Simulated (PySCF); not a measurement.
CHCl2, SMILES Cl[CH]Cl (connectivity only; charge and spin as stated), charge +1, multiplicity 1. Heavy atoms are numbered as in [Cl:1][CH:2][Cl:3]. Hydrogens are named by the atom that carries them.

Geometry: r2SCAN-D4/def2-TZVP. The multiplicity is an assumed one; other spin states were not compared. The isomer is the one that the SMILES or the coordinates give; other isomers of the formula were not compared.

The numbers are results of PBE/def2-TZVPD run with PySCF, not measurements.

ESP charges are fitted to the potential on shells at 1.4 to 2.0 van der Waals radii. Atomic charges (e), one atom of each kind:

| atom | ESP fit | IAO | meta-Löwdin |
|---|---|---|---|
| Cl1 | 0.44 | 0.41 | 0.39 |
| C2 (CH) | -0.18 | -0.08 | 0.00 |
| H on C2 | 0.31 | 0.26 | 0.21 |
